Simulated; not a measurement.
Spin states of [CdCl]+ ([Cl][Cd+]). Each multiplicity (1, 3) was relaxed separately from this start (or a copy with other small noise):

```xyz
2

Cd    -0.6509    -0.6440    -0.6194
Cl     0.6509     0.6440     0.6194
```

Charge 1. Energies are electronic, without zero-point terms. Only these multiplicities were tried. The multiplicity alone is fixed; the spatial state is the one that the search reached.

### Question
Which multiplicity is lowest with B3LYP (VWN5)/def2-TZVP with def2 ECPs (unrestricted), and by how much?

### Answer
Singlet < triplet. The singlet lies lowest; the triplet follows 33.3 kcal/mol above it.

```csv
state,ΔE (kcal/mol),<S²>,point group,bonding,Hessian
singlet,0.0,0.00,C∞v,same bonds,minimum
triplet,33.3,2.00,C∞v,same bonds,minimum
```

- singlet: Bond lengths (Å): Cd1–Cl2 2.267.
- triplet: Bonds (Å): Cd1–Cl2 2.855.

Spin–orbit coupling is left out, which matters for heavy atoms.
